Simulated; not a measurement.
Results of a calculation; reference values are marked as such.
All-electron atom: Ar II in [He] 2s2 2p5.75 3s2 3p5 4s0.25 (fractional occupations, a model configuration).

Code: a radial shooting solver on a logarithmic mesh with Libxc functionals. Model: Dirac Kohn-Sham, PBE, spin-unpolarised, spherical densities, finite nucleus; open shells fill j = l - 1/2 first; Fermi nuclear charge, rms radius 3.4274 fm.

Energy parts (hartree):
| part | energy |
|---|---|
| total | -526.43021 |
| kinetic | 529.67572 |
| electron-nucleus | -1245.79244 |
| Hartree | 219.75003 |
| exchange-correlation | -30.06351 |

Orbitals (lengths in bohr, moments of r in powers of bohr; <r^-3> diverges for s and p1/2; r(90%) holds 90 % of the orbital's charge):
| orbital | occ. | eigenvalue (hartree) | <r^-3> | <r^4> | r(90%) | <1/r> | small-component weight |
|---|---|---|---|---|---|---|---|
| 1s1/2 | 2 | -115.6366 | - | 0.0002521 | 0.153 | 17.70 | 4.12e-03 |
| 2s1/2 | 2 | -11.72211 | - | 0.07239 | 0.643 | 3.578 | 6.69e-04 |
| 2p1/2 | 2 | -9.33534 | - | 0.06240 | 0.616 | 3.496 | 6.47e-04 |
| 2p3/2 | 3.75 | -9.25197 | 127.1 | 0.06378 | 0.619 | 3.466 | 6.42e-04 |
| 3s1/2 | 2 | -1.43795 | - | 7.143 | 2.02 | 1.035 | 1.20e-04 |
| 3p1/2 | 2 | -0.89710 | - | 12.75 | 2.33 | 0.9082 | 9.69e-05 |
| 3p3/2 | 3 | -0.88930 | 11.97 | 13.01 | 2.34 | 0.9026 | 9.61e-05 |
| 4s1/2 | 0.25 | -0.24895 | - | 634.9 | 6.23 | 0.3080 | 1.61e-05 |

The highest occupied level is 4s1/2 at -6.774 eV. The density falls to 0.001 e/bohr^3 at r = 3.58 bohr. Summed over all electrons, <r^2> = 24.08 bohr^2, which gives a Langevin (diamagnetic) susceptibility term of -19.1 x 10^-6 cm^3/mol. The electron density at the nucleus is 4345 e/bohr^3.

The calculation behind this needed 0.07 s of wall time on one thread (processor not recorded).
